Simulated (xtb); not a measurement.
xtb input (GFN1-xTB):

```bash
xtb mol.xyz --gfn 1 --sp --chrg 0 --uhf 0
```
mol.xyz:
```
11

C     -1.34361278     0.05966313    -0.07697679
C     -0.72084095    -1.30222511    -0.05366707
C      0.60079069    -1.36266177     0.02203418
C      1.34345285    -0.06321322     0.07693465
S      0.05620745     1.24769834     0.01481050
H     -1.91518948     0.22956289    -0.99222903
H     -2.01684264     0.21323072     0.76944572
H     -1.35228589    -2.18149495    -0.09825461
H      1.15058195    -2.29594815     0.04510622
H      1.92701238     0.03288287     0.99534433
H      2.02866554     0.04921504    -0.76633042
```

Output:

```
           -------------------------------------------------
          |                Calculation Setup                |
           -------------------------------------------------

           -------------------------------------------------
          |                 G F N 1 - x T B                 |
           -------------------------------------------------

        Reference                      10.1021/acs.jctc.7b00118
      * Hamiltonian:
        H0-scaling (s, p, d)           1.850000    2.250000    2.000000
        zeta-weighting                 0.000000
      * Dispersion:
        s8                             2.400000
        a1                             0.630000
        a2                             5.000000
        s9                             0.000000
      * Repulsion:
        kExp                           1.500000
        rExp                           1.000000
      * Coulomb:
        alpha                          2.000000
        third order                    atomic
        anisotropic                    false
      * Halogen bond correction:
        rad-scale                      1.300000
        damping                        0.440000

          ...................................................
          :                      SETUP                      :
          :.................................................:
          :  # basis functions                  38          :
          :  # atomic orbitals                  37          :
          :  # shells                           23          :
          :  # electrons                        28          :
          :  # halogen bonds                     0          :
          :  max. iterations                   250          :
          :  Hamiltonian                  GFN1-xTB          :
          :  restarted?                      false          :
          :  GBSA solvation                  false          :
          :  PC potential                    false          :
          :  electronic temp.          300.0000000     K    :
          :  accuracy                    1.0000000          :
          :  -> integral cutoff          0.2500000E+02      :
          :  -> integral neglect         0.1000000E-07      :
          :  -> SCF convergence          0.1000000E-05 Eh   :
          :  -> wf. convergence          0.2000000E-04 e    :
          :  Broyden damping             0.4000000          :
          :  net charge                          0          :
          :  unpaired electrons                  0          :
          ...................................................

 iter      E             dE          RMSdq      gap      omega  full diag
   1    -15.5291307 -0.155291E+02  0.813E+00    4.47       0.0  T
   2    -15.5476288 -0.184981E-01  0.496E+00    3.88       1.0  T
   3    -15.5478982 -0.269402E-03  0.433E-01    4.06       1.0  T
   4    -15.5487847 -0.886536E-03  0.110E-01    3.92       1.0  T
   5    -15.5488472 -0.625265E-04  0.426E-03    3.95       7.1  T
   6    -15.5488474 -0.147595E-06  0.124E-03    3.95      24.3  T
   7    -15.5488474 -0.650654E-08  0.664E-05    3.95     454.4  T
   8    -15.5488474 -0.190781E-11  0.355E-05    3.95     849.9  T

   *** convergence criteria satisfied after 8 iterations ***

         #    Occupation            Energy/Eh            Energy/eV
      -------------------------------------------------------------
         1        2.0000           -0.8540851             -23.2408
       ...           ...                  ...                  ...
         8        2.0000           -0.5272118             -14.3462
         9        2.0000           -0.5041259             -13.7180
        10        2.0000           -0.4904666             -13.3463
        11        2.0000           -0.4869348             -13.2502
        12        2.0000           -0.4651361             -12.6570
        13        2.0000           -0.4350721             -11.8389
        14        2.0000           -0.3845653             -10.4646 (HOMO)
        15                         -0.2394727              -6.5164 (LUMO)
        16                         -0.1930017              -5.2518
        17                         -0.1505373              -4.0963
        18                         -0.1057414              -2.8774
        19                         -0.0999791              -2.7206
       ...                                ...                  ...
        37                          0.6099056              16.5964
      -------------------------------------------------------------
                  HL-Gap            0.1450926 Eh            3.9482 eV
             Fermi-level           -0.3120190 Eh           -8.4905 eV

 SCC (total)                   0 d,  0 h,  0 min,  0.018 sec
 SCC setup                      ...        0 min,  0.000 sec (  1.097%)
 Dispersion                     ...        0 min,  0.000 sec (  1.046%)
 classical contributions        ...        0 min,  0.000 sec (  0.205%)
 integral evaluation            ...        0 min,  0.005 sec ( 24.956%)
 iterations                     ...        0 min,  0.005 sec ( 25.074%)
 molecular gradient             ...        0 min,  0.008 sec ( 45.262%)
 printout                       ...        0 min,  0.000 sec (  2.131%)

         :::::::::::::::::::::::::::::::::::::::::::::::::::::
         ::                     SUMMARY                     ::
         :::::::::::::::::::::::::::::::::::::::::::::::::::::
         :: total energy             -15.360792281176 Eh    ::
         :: gradient norm              0.013948805668 Eh/a0 ::
         :: HOMO-LUMO gap              3.948171049077 eV    ::
         ::.................................................::
         :: SCC energy               -15.548847380543 Eh    ::
         :: -> electrostatic           0.003994797787 Eh    ::
         :: repulsion energy           0.192187517716 Eh    ::
         :: dispersion energy         -0.004132418349 Eh    ::
         :: halogen bond corr.         0.000000000000 Eh    ::
         :: add. restraining           0.000000000000 Eh    ::
         :: total charge              -0.000000000000 e     ::
         :::::::::::::::::::::::::::::::::::::::::::::::::::::

           -------------------------------------------------
          |                Property Printout                |
           -------------------------------------------------

    * Orbital Energies and Occupations

         #    Occupation            Energy/Eh            Energy/eV
      -------------------------------------------------------------
         1        2.0000           -0.8540851             -23.2408
         2        2.0000           -0.6587262             -17.9249
         3        2.0000           -0.6422269             -17.4759
         4        2.0000           -0.6194499             -16.8561
         5        2.0000           -0.5854539             -15.9310
         6        2.0000           -0.5682957             -15.4641
         7        2.0000           -0.5501869             -14.9713
         8        2.0000           -0.5272118             -14.3462
         9        2.0000           -0.5041259             -13.7180
        10        2.0000           -0.4904666             -13.3463
        11        2.0000           -0.4869348             -13.2502
        12        2.0000           -0.4651361             -12.6570
        13        2.0000           -0.4350721             -11.8389
        14        2.0000           -0.3845653             -10.4646 (HOMO)
        15                         -0.2394727              -6.5164 (LUMO)
        16                         -0.1930017              -5.2518
        17                         -0.1505373              -4.0963
        18                         -0.1057414              -2.8774
Note: The following floating-point exceptions are signalling: IEEE_DENORMAL
normal termination of xtb
        19                         -0.0999791              -2.7206
        20                         -0.0954940              -2.5985
        21                         -0.0796632              -2.1677
        22                         -0.0673842              -1.8336
        23                         -0.0641388              -1.7453
        24                         -0.0211363              -0.5751
        25                         -0.0208785              -0.5681
       ...                                ...                  ...
        37                          0.6099056              16.5964
      -------------------------------------------------------------
                  HL-Gap            0.1450926 Eh            3.9482 eV
             Fermi-level           -0.3120190 Eh           -8.4905 eV

  Mulliken/CM5 charges         n(s)   n(p)   n(d)
     1C     0.01596 -0.07168   1.035  2.949  0.000
     2C    -0.04373 -0.10206   1.067  2.977  0.000
     3C    -0.04373 -0.10206   1.067  2.977  0.000
     4C     0.01596 -0.07168   1.035  2.949  0.000
     5S    -0.13638 -0.17791   1.935  4.209 -0.007
     6H     0.03101  0.08668   0.969  0.000  0.000
     7H     0.03101  0.08668   0.969  0.000  0.000
     8H     0.03395  0.08933   0.966  0.000  0.000
     9H     0.03395  0.08933   0.966  0.000  0.000
    10H     0.03101  0.08668   0.969  0.000  0.000
    11H     0.03101  0.08668   0.969  0.000  0.000

Wiberg/Mayer (AO) data.
largest (>0.10) Wiberg bond orders for each atom

 ---------------------------------------------------------------------------
     #   Z sym  total        # sym  WBO       # sym  WBO       # sym  WBO
 ---------------------------------------------------------------------------
     1   6 C    3.989 --     2 C    1.029     5 S    0.973     7 H    0.971
                             6 H    0.971
     2   6 C    3.994 --     3 C    1.933     1 C    1.029     8 H    0.968
     3   6 C    3.994 --     2 C    1.933     4 C    1.029     9 H    0.968
     4   6 C    3.989 --     3 C    1.029     5 S    0.973    11 H    0.971
                            10 H    0.971
     5  16 S    2.030 --     4 C    0.973     1 C    0.973
     6   1 H    1.018 --     1 C    0.971
     7   1 H    1.018 --     1 C    0.971
     8   1 H    1.002 --     2 C    0.968
     9   1 H    1.002 --     3 C    0.968
    10   1 H    1.018 --     4 C    0.971
    11   1 H    1.018 --     4 C    0.971
 ---------------------------------------------------------------------------

Topologies differ in total number of bonds
Writing topology from bond orders to xtbtopo.mol

 dipole moment from electron density (au)
     X       Y       Z
  -0.0240  -0.5337  -0.0063  total (Debye):    1.358

           -------------------------------------------------
          | TOTAL ENERGY              -15.360792281176 Eh   |
          | GRADIENT NORM               0.013948805668 Eh/α |
          | HOMO-LUMO GAP               3.948171049077 eV   |
           -------------------------------------------------

------------------------------------------------------------------------
------------------------------------------------------------------------
 total:
 SCF:
```
